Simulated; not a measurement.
Molecule: CH3Br2Ge, net charge 0, doublet state. It need not be the lowest isomer of its formula. 
Geometry from a B3LYP-D3(BJ)/def2-TZVP optimisation:
SMILES: [CH3][Ge]([Br])[Br]
```xyz
7

C     -2.3409    -0.4134     0.0245
Ge    -0.4895    -0.0865    -0.6192
Br     0.8701    -1.7835     0.2751
Br     0.2065     1.9737     0.2745
H     -2.6751    -1.3825    -0.3402
H     -2.3064    -0.4072     1.1134
H     -2.9868     0.3824    -0.3405
```
Charge 0, spin multiplicity 2.

Total electronic energies in hartree. Correlated levels leave the core frozen unless marked. Open shells are spin-unrestricted. Spin-orbit coupling is left out. Frozen are the shells of the preceding noble gas and the d and f shells that filled before the atom's block. No relativistic terms. Basis-set limits of correlation are two-point, X^-3; Hartree-Fock from the larger set. The bracket is a focal-point correction in the basis named.

```json
[
 {"level": "HF/cc-pVDZ", "program": "unnamed code", "energy (Eh)": "-7259.80192"},
 {"level": "HF/def2-TZVPP", "program": "unnamed code", "energy (Eh)": "-7259.91357"},
 {"level": "r2SCANh/def2-TZVPD", "program": "unnamed code", "energy (Eh)": "-7265.24351"},
 {"level": "r2SCAN0-D4/def2-TZVPD", "program": "unnamed code + dftd4", "energy (Eh)": "-7265.23137"},
 {"level": "CAM-B3LYP-D4/def2-TZVPD", "program": "unnamed code + dftd4", "energy (Eh)": "-7265.66466"},
 {"level": "wB97M-V/def2-TZVPD", "program": "unnamed code", "energy (Eh)": "…"},
 {"level": "PBE-QIDH/def2-TZVPD", "program": "unnamed code", "energy (Eh)": "…"},
 {"level": "MP2/aug-cc-pVTZ", "program": "unnamed code", "energy (Eh)": "-7260.64613"},
 {"level": "MP2/aug-cc-pVQZ", "program": "unnamed code", "energy (Eh)": "-7260.70479"},
 {"level": "RI-MP2/cc-pVQZ", "program": "unnamed code", "energy (Eh)": "-7260.69750"},
 {"level": "CCSD/def2-TZVPPD", "program": "unnamed code", "energy (Eh)": "-7260.55376"},
 {"level": "CCSD/cc-pVQZ", "program": "unnamed code", "energy (Eh)": "-7260.74014"},
 {"level": "CCSD(T)/def2-QZVPP", "program": "unnamed code", "energy (Eh)": "-7260.77153"},
 {"level": "RI-MP2/CBS(def2-TZVPP,def2-QZVPP)+[CCSD(T)-MP2]/def2-TZVPP", "program": "unnamed code", "energy (Eh)": "-7260.8111"},
 {"level": "CCSD(T)/CBS(aug-cc-pVTZ,aug-cc-pVQZ)", "program": "unnamed code", "energy (Eh)": "-7260.8117"}
]
```

**Question.** Complete the blanks.

**Answer.** 
- wB97M-V/def2-TZVPD, energy (Eh): -7264.88590
- PBE-QIDH/def2-TZVPD, energy (Eh): -7263.32160
